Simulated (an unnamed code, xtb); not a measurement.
**Two conformers of C3H8ClGaO**

We compare I, `C[O][Ga]([CH3])[CH2]Cl`, a singlet, with II, `C[O][Ga]([CH3])[CH2]Cl`, a singlet. Both are isolated molecules in the gas phase, relaxed with B3LYP-D3(BJ)/def2-SVP.

I (Å):

```xyz
14

C     1.0098    2.0791    1.0579
C     0.3213   -1.5966   -1.4853
C    -0.9094   -0.7883    1.7800
Cl    0.4299   -1.2631    2.9367
Ga    0.0766   -0.4421    0.0820
O     0.9476    1.1275    0.0277
H     0.2729    2.8917    0.9042
H     2.0118    2.5455    1.0736
H     0.8337    1.6491    2.0629
H    -0.6396   -1.7713   -1.9947
H     1.0202   -1.1249   -2.1907
H     0.7236   -2.5756   -1.1803
H    -1.4056    0.0921    2.2088
H    -1.6183   -1.6256    1.7486
```

II (Å):

```xyz
14

C     0.7089    2.2993    0.3082
C     0.7199   -1.1664   -1.0040
C    -0.9670   -1.4236    2.1146
Cl    0.4549   -2.2665    2.9078
Ga   -0.0853   -0.4393    0.6393
O     0.0207    1.3128    1.0268
H     0.0249    3.1225    0.0278
H     1.1734    1.9261   -0.6270
H     1.5164    2.7390    0.9239
H     1.5814   -0.5643   -1.3283
H     1.0493   -2.2022   -0.8339
H    -0.0237   -1.1693   -1.8173
H    -1.4176   -0.7665    2.8687
H    -1.6819   -2.2040    1.8245
```

Q: Estimate which is lower in electronic energy at CCSD(T)/def2-SVP + ΔMP2/def2-TZVPP, and by roughly how much.

A: CCSD(T)/def2-SVP + ΔMP2/def2-TZVPP gives E(II) − E(I) = −0.06 kJ/mol, slightly favouring structure II, which is too small a margin to settle the true order.

Level by level:

```
                             level               geometry  E(II) − E(I) (kJ/mol)  departure from the last row (kJ/mol)  job, with rough time for the two
             B3LYP-D3(BJ)/def2-SVP  B3LYP-D3(BJ)/def2-SVP                   +0.98                                 +1.04             optimisation, 5.6 min
                       HF/def2-SVP  B3LYP-D3(BJ)/def2-SVP                   −1.11                                 −1.05           part of the CCSD(T) run
                      MP2/def2-SVP  B3LYP-D3(BJ)/def2-SVP                   +1.13                                 +1.19           part of the CCSD(T) run
                  CCSD(T)/def2-SVP  B3LYP-D3(BJ)/def2-SVP                   +0.97                                 +1.03                      single point
CCSD(T)/def2-SVP + ΔMP2/def2-TZVPP  B3LYP-D3(BJ)/def2-SVP                   −0.06                                                   single point, 3.2 min
```

The largest departure from CCSD(T)/def2-SVP + ΔMP2/def2-TZVPP is that of MP2/def2-SVP, 1.19 kJ/mol. No reliable frequencies are at hand for I or II, so they aren't confirmed as minima. Levels run at GFN2-xTB geometries aren't shown. The last row adds to CCSD(T) the change of the MP2 difference between the two basis sets, here −1.03 kJ/mol.

The correlated steps freeze 18 core orbitals; the filled d shell of Ga is correlated, in a basis made for valence electrons. Programs: unnamed code, xtb 6.7.1; the last row on 2 threads of Arm Neoverse V1 on a shared host.

Wall-clock times with 14 atoms in the input: unnamed code (9 runs), 0.46 s to 4.2 min each. They ran on 2 threads of Arm Neoverse V1. The machines were shared with other jobs. The unnamed code was a development build.
